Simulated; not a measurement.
The gradient vanishes at this geometry of Cl3HHfO.

```xyz
6

O      1.4322     0.0205     0.4100
Hf    -0.3906    -0.0055    -0.1116
Cl    -0.7725    -1.8677    -1.4919
Cl    -1.7410    -0.1483     1.8054
Cl    -0.8863     1.9676    -1.2863
H      2.3580     0.0334     0.6743
```
Charge 0, spin multiplicity 1.

Question: Minimum or saddle, according to PBE/def2-TZVP with def2 ECPs, restricted?

Answer: Minimum. Vibrational wavenumbers (cm⁻¹): 94, 94, 101, 143, 143, 189, 189, 364, 373, 373, 712, 3859. Spin–orbit coupling is left out, which matters for heavy atoms.
